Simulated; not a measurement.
Values are calculated unless marked as measured or tabulated.
Problem. Valence configurations of neutral berkelium (all share [Rn]). Level of theory: scalar-relativistic Kohn-Sham, r2SCAN, spin-polarised, spherical densities, finite nucleus; open shells are filled with parallel spins first (spin-orbit coupling, left out, can overturn this in heavy ions); meta-GGA in the generalised Kohn-Sham scheme; Fermi nuclear charge, rms radius 5.82 fm (estimated from 0.836 A^(1/3) + 0.57 fm) (a radial shooting solver on a logarithmic mesh with Libxc functionals). Order these by energy: 5f8.5 7s2 7p0.5; 5f7 6d2 7s2; 5f9 6d0.5 7s1.5; 5f9 6d2; 5f9 7s2; 5f9 7s1 7p1; 5f8 6d0.5 7s1.5 7p1; 5f9 6d1 7s1; 5f8 6d1 7s2; 5f8 7s2 7p1.

Solution. From the lowest, in eV above it: 5f9 7s2 0.000; 5f8.5 7s2 7p0.5 0.838; 5f9 6d0.5 7s1.5 1.264; 5f8 6d1 7s2 1.337; 5f9 6d1 7s1 2.100; 5f9 7s1 7p1 2.263; 5f8 7s2 7p1 2.805; 5f8 6d0.5 7s1.5 7p1 3.397; 5f7 6d2 7s2 4.445; 5f9 6d2 5.213. NIST lists [Rn] 5f9 7s2 as the ground configuration; this level of theory agrees among the configurations tried. The energies are those of spherical high-spin densities, not of single terms.

Run times: 10 timed runs behind this needed 0.33 to 0.57 s of wall time each (median 0.34 s), on one thread (processor not recorded).
